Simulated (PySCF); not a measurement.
Mean harmonic wavenumber (cm⁻¹) of eight molecules of H, C, N, O, S and their like: PBE-D3(BJ) beside B3LYP-D3(BJ), computed with PySCF for isolated molecules in the bases named; differences from unrounded values. The eight are the first of their class met in an unordered collection, after screening for sound electronic states; none was chosen by its value. Each level has its own optimised geometry.

```csv
molecule,basis,B3LYP-D3(BJ),PBE-D3(BJ),difference
"thiourea (CH₄N₂S), SMILES C(=S)(N)N",def2-SVP,1484,1449,-35
"sulfur dioxide (O2S), SMILES O=S=O",def2-TZVP,1026,972,-54
"dimethylamine (C2H7N), SMILES CNC",def2-TZVP,1684,1639,-45
"diphosphane (H₄P₂), SMILES PP",def2-TZVP,1273,1235,-38
"methoxyethene (C₃H₆O), SMILES C=COC",def2-SVP,1535,1492,-43
"C5H8S, SMILES C=CC1CSC1",def2-SVP,1423,1384,-39
"cyclopropanecarbaldehyde (C4H6O), SMILES O=CC1CC1",def2-SVP,1472,1432,-40
"2-ethenoxypropane (C₅H₁₀O), SMILES C(OC(C)C)=C",def2-SVP,1466,1426,-39
```

PBE-D3(BJ) lies below B3LYP-D3(BJ) in 8 and above it in 0 of the eight; the mean signed difference is -42 and the largest -54 cm⁻¹.
